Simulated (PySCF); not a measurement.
The numbers below are computed, except where a source is named.
CH5B3F2N3

The system: CH5B3F2N3, a small molecule (built as: end group CF2); neutral, doublet. The structure, one conformer, was relaxed in the gas phase by PBE0-D3(BJ)/def2-SVP. No frequency run checks that it is a minimum.

SMILES: F[C](F)B1NBNBN1

Coordinates in Å:
```
N1     -0.117    1.136    0.478
B2      1.283    1.018    0.717
N3      1.921   -0.194    0.315
B4      1.219   -1.271   -0.307
N5     -0.179   -1.107   -0.526
B6     -0.869    0.087   -0.141
C7     -2.373    0.237   -0.387
F8     -3.078    1.301   -0.062
F9     -3.133   -0.684   -0.945
H10    -0.590    1.986    0.755
H11     1.904    1.913    1.241
H12     2.914   -0.294    0.478
H13     1.788   -2.285   -0.637
H14    -0.696   -1.857   -0.965
```

EPR values by unrestricted B3LYP, IGLO-III on B C F N, pcH-1 on H.

**Question.** Predict g and the largest hyperfine couplings. Where does the spin sit?

**Answer.** g = 2.0019, 2.0049, 2.0050. The spin sits on C7 (82 %, bonded to 1 B + 2 F) by Mulliken populations.
```
atom  isotope  isotropic (MHz)  dipolar, principal values (MHz)
  F8      19F            120.9            -209.8, -186.9, 396.7
  F9      19F            120.8            -209.6, -186.7, 396.3
  C7      13C             71.5              -75.6, -74.3, 149.9
  B6      11B            -30.1                   -6.4, 0.2, 6.3
 H14       1H             -4.4                  -3.4, -0.6, 4.0
 H10       1H             -4.4                  -3.4, -0.6, 4.0
```

**Question.** How do the isotropic couplings move with BHandHLYP?

**Answer.** F8 120.9 to 181.4 MHz, F9 120.8 to 181.3 MHz, C7 71.5 to 105.9 MHz, B6 -30.1 to -40.4 MHz.

Cost: of two timed runs behind this (inputs of 14 atoms), the shorter took 1.8 min of wall time and the longer 1.9 min, on one thread of Arm Neoverse V2. The hosts were shared, so the times are rough.
